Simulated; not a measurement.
Reaction (ligand exchange at a B–N bond): `CB/N=C(/F)[SiH3]` + `NC=[Se]` → `CBNC=[Se]` + `N=C(F)[SiH3]`

Program: an electronic-structure code. Geometries: PBE0-D4/def2-TZVP. ΔE: electronic, gas phase. CCSD(T)/CBS is the MP2 limit (def2-TZVPP, def2-QZVPP) plus CCSD(T) − MP2 in def2-TZVPP, frozen cores. Functionals use def2-TZVPP. B3LYP here is the variant with VWN-RPA as its local correlation; programs differ in this. HSE06 is defined as in plane-wave codes. For Se outer-core shells are correlated without core-valence functions, which leaves a few kJ/mol of doubt a bond. Scalar relativity is left out up to krypton. Each species was taken in one conformer, which may not be the lowest.

```tsv
level	ΔE (kJ/mol)	difference from CCSD(T)/CBS
LDA (SPW92)	12.9	23.6
PBE-D4	8.8	19.5
revPBE-D4	5.5	16.2
BLYP-D4	9.0	19.7
r2SCAN-D4	5.9	16.6
B97M-V	0.4	11.1
PBE0-D4	2.9	13.6
r2SCANh-D4	4.1	14.8
r2SCAN0-D4	1.6	12.3
HSE06-D4	3.2	13.9
BHLYP-D4	-1.5	9.2
CAM-B3LYP-D4	2.7	13.4
ωB97X-V	-3.4	7.3
ωB97M-V	-2.7	8.0
B2PLYP	-0.4	10.3
PBE-QIDH	-4.6	6.1
PBE	9.9	20.6
revPBE	10.1	20.8
BLYP	11.8	22.5
r2SCAN	6.1	16.8
PBE0	3.8	14.5
B3LYP	6.8	17.5
r2SCANh	4.3	15.0
r2SCAN0	1.8	12.5
HSE06	4.0	14.7
BHLYP	-0.3	10.4
CAM-B3LYP	3.5	14.2
LC-ωPBE	1.9	12.6
HF/def2-SVP	-2.0	8.7
MP2/def2-SVP	-2.8	7.9
CCSD(T)/def2-SVP	-6.6	4.1
HF/def2-TZVPP	-9.4	1.3
MP2/def2-TZVPP	-8.9	1.8
SCS-MP2/def2-TZVPP	-10.3	0.4
HF/def2-QZVPP	-9.6	1.1
MP2/def2-QZVPP	-7.9	2.8
SCS-MP2/def2-QZVPP	-9.4	1.3
HF/CBS(def2)	-9.7	1.0
MP2/CBS(def2)	-7.0	3.7
CCSD/CBS(def2)	-10.6	0.1
CCSD(T)/CBS	-10.7	0
```

Q: What do rigid-rotor, harmonic-oscillator terms from PBE0-D4/def2-TZVP frequencies (298.15 K, 1 bar) make of the CCSD(T)/CBS value? (Best estimate.)

A: Computed: ΔZPE = +3.4 kJ/mol, ΔH = -9.0 kJ/mol, ΔS = -13 J/(mol·K), ΔG = -5.2 kJ/mol. Modes under 50 cm⁻¹ make the entropy rough.

Largest T1 diagnostic among the species: 0.017.

At CCSD(T), def2-SVP lies +4.1 kJ/mol from the extrapolated value and def2-TZVPP −1.9 kJ/mol. From r2SCAN to r2SCAN0 (25 % exact exchange), in def2-TZVPP and without D4, ΔE moves by −4.3 kJ/mol.

CCSD(T)/CBS has its own doubt, a few kJ/mol and more with outer-core shells, so smaller differences from it don't rank the levels.

Wall times of runs on species here (6 to 13 atoms): revPBE-D4/def2-TZVPP single point (4 runs), 1.4 to 6.5 s each; LC-wPBE/def2-TZVPP single point (4 runs), 1.9 to 13 s each; r2SCAN-D4/def2-TZVPP single point (4 runs), 3.7 to 5 s each; CCSD(T)/def2-SVP single point (4 runs), 1.9 to 37 s each; wB97M-V/def2-TZVPP single point (4 runs), 8.5 to 15 s each; PBE0-D4/def2-TZVP vibrational analysis (4 runs), 59 s to 7.5 min each. They ran on 2 to 4 threads of Arm Neoverse V1 or Arm Neoverse V2 (where recorded). Some hosts were shared, so the times are rough. The program was a development build.
